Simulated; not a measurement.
Species: He+. Configuration: 1s1.

All-electron calculation, non-relativistic Kohn-Sham, BLYP, spin-polarised, spherical densities, point nucleus; open shells are filled with parallel spins first. Program: a radial shooting solver on a logarithmic mesh with Libxc functionals.

Energy parts (eV):
part                    energy
total                  -54.290
kinetic                 54.290
electron-nucleus      -108.695
Hartree                 16.873
exchange-correlation   -16.758

Orbitals (lengths in bohr, moments of r in powers of bohr; <r^-3> diverges for s and p1/2; r(90%) holds 90 % of the orbital's charge):
\begin{tabular}{lrrrrrr}
orbital & occ. & eigenvalue (eV) & <r^2> & <r> & r(90%) & <r^-3> \\ \hline
1s up & 1 & -41.8935 & 0.7757 & 0.7590 & 1.36 & - \\
\end{tabular}

The highest occupied level is 1s up at -41.894 eV. The spin density at the nucleus is 2.615 e/bohr^3 (1s 2.615), a Fermi contact field of 137 T. The density falls to 0.001 e/bohr^3 at r = 1.99 bohr. The electron density at the nucleus is 2.615 e/bohr^3. Summed over all electrons, <r^2> = 0.7757 bohr^2, which gives a Langevin (diamagnetic) susceptibility term of -0.614 x 10^-6 cm^3/mol. Spin moment in Bohr magnetons: 1. Virial ratio -V/T = 2.00000.

The run behind this took 0.02 s of wall time on one thread (processor not recorded).
